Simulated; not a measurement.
Polarisabilities and homonuclear dispersion coefficients (atomic units). Code: a radial shooting solver on a logarithmic mesh with Libxc functionals. Model: scalar-relativistic Kohn-Sham, LDA (Slater exchange, VWN5 correlation), spin-polarised, spherical densities, finite nucleus; open shells are filled with parallel spins first (spin-orbit coupling, left out, can overturn this in heavy ions); Fermi nuclear charge, rms radius of each element as measured or else 0.836 A^(1/3) + 0.57 fm. Response by self-consistent Sternheimer equations with the Hartree and adiabatic LDA kernel, the relativistic mass of each level held fixed and spin-orbit coupling left out. For heavy and open-shell atoms this level of theory can miss by tens of per cent. "Uncoupled" leaves out the induced potential. Quadrupole and octupole values are given only where no p, d or f shell is open.

| species | configuration | alpha1 (bohr^3) | alpha1, uncoupled | alpha2 (bohr^5) | alpha3 (bohr^7) | C6 | C8 | recommended alpha1 |
|---|---|---|---|---|---|---|---|---|
| Rh | [Kr] 4d8 5s1 | 51.31 | 86.63 | - | - | 453.2 | - | 66 +/- 10 |
| Bi3+ | [Hg] | 9.387 | 17.93 | 25.40 | 163.5 | 57.56 | 889.9 | - |
| Cd2+ | [Kr] 4d10 | 5.672 | 8.676 | 22.85 | 106.8 | 29.02 | 454.7 | - |
| K+ | [Ar] | 5.741 | 8.875 | 18.16 | 122.8 | 24.68 | 432.4 | - |
| Bh+ | [Rn] 5f14 6d4 7s2 | 31.19 | 60.60 | - | - | 337.0 | - | - |
| Es | [Rn] 5f11 7s2 | 113.6 | 205.4 | - | - | 1596 | - | 118 +/- 20 |

Recommended values: Schwerdtfeger and Nagle, table of static dipole polarisabilities (2023 update), measured or computed.

Run times: 6 timed runs behind this took 0.92 to 4.5 s of wall time each (median 2.7 s), on one thread (processor not recorded).
